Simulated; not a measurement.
Species: Hf4+. Configuration: [Kr] 4d10 4f14 5s1 5p6 6p1 (not the ground configuration). Method: Dirac Kohn-Sham, BLYP, spin-unpolarised, spherical densities, point nucleus; open shells fill j = l - 1/2 first; computed with a radial shooting solver on a logarithmic mesh with Libxc functionals.

X-ray form factor f0, the Fourier transform of the density (f0(0) = 68):

| sin(theta)/lambda (1/angstrom) | f0 (electrons) |
|---|---|
| 0.05 | 67.360 |
| 0.1 | 65.607 |
| 0.15 | 63.109 |
| 0.2 | 60.207 |
| 0.25 | 57.113 |
| 0.3 | 53.954 |
| 0.4 | 47.799 |
| 0.5 | 42.271 |
| 0.6 | 37.523 |
| 0.8 | 30.000 |
| 1 | 24.497 |
| 1.25 | 19.869 |
| 1.5 | 17.003 |
| 2 | 13.475 |

Time and hardware: the run behind this needed 0.27 s (wall time) on one thread (processor not recorded).
